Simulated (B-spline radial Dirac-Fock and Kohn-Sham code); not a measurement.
Method: ΔSCF Dirac-Fock with Breit, self-energy and vacuum polarisation, finite nucleus, configuration average. Computed with an atomic code on a B-spline grid. Free neutral atoms.

Question: Order these X-ray lines by photon energy, lowest first.
A. Pt Kα2
B. Bk Kα2
C. Yb Kα1
D. At Kβ3
E. Ir Kβ2''
F. Ho Kα2

Answer: F (46697.1 eV), C (52385.1 eV), A (65117.0 eV), E (75522.8 eV), D (91718.0 eV), B (107179.0 eV).
